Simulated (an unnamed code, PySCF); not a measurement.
Reaction R1 → P1, each structure at its B3LYP-D3(BJ)/def2-TZVP stationary point, reached from a drawn start; harmonic modes at that level show minima.
R1, C4H6BN (SMILES B1C=CC=CN1) (charge 0, multiplicity 1):
```xyz
12

C      1.379     0.434     0.007
C      1.069    -0.902     0.008
C     -0.274    -1.358     0.001
C     -1.302    -0.463    -0.006
N     -1.059     0.877    -0.008
B      0.258     1.444    -0.001
H      2.426     0.715     0.012
H      1.853    -1.653     0.014
H     -0.496    -2.415     0.002
H     -2.337    -0.778    -0.012
H     -1.874     1.470    -0.014
H      0.355     2.631    -0.003
```
P1, C4H6BN (SMILES B1NC2C=CC12) (charge 0, multiplicity 1):
```xyz
12

C      0.6931     0.9711     0.8544
C      1.3802     0.5425    -0.2089
C      0.5465    -0.7093    -0.4331
B     -0.8788    -0.4987    -1.1571
N     -1.4765    -0.0967     0.0386
C     -0.2453    -0.2253     0.8404
H      0.7237     1.8687     1.4571
H      2.2097     0.9549    -0.7692
H      1.0515    -1.6736    -0.4397
H     -1.3353    -0.6093    -2.2490
H     -2.3410     0.3239     0.3365
H     -0.3278    -0.8483     1.7301
```

P less R. No zero-point or thermal terms.

Correlated levels freeze the cores.

Codes used: unnamed code (Gaussian orbitals); PySCF for the D3/D4 terms. Each number belongs to the level named beside it.

| level | reaction energy (eV) |
|---|---|
| HF/cc-pVTZ | 2.855 |
| PBE/def2-TZVPP | 2.663 |
| PBE-D3(BJ)/def2-TZVPP | 2.677 |
| BLYP-D3(BJ)/def2-TZVPP | 2.971 |
| B3LYP-D4/def2-TZVPP | 2.923 |
| BHLYP-D3(BJ)/def2-TZVPP | 2.913 |
| BHLYP-D4/def2-TZVPP | 2.904 |
| CAM-B3LYP-D3(BJ)/def2-TZVPP | ? |
| B2PLYP/def2-TZVPP | ? |

Question: What belongs in the gaps?

Answer: 
- CAM-B3LYP-D3(BJ)/def2-TZVPP, reaction energy (eV): 2.809
- B2PLYP/def2-TZVPP, reaction energy (eV): 2.837

The unnamed code is a quantum-chemistry and plane-wave program.
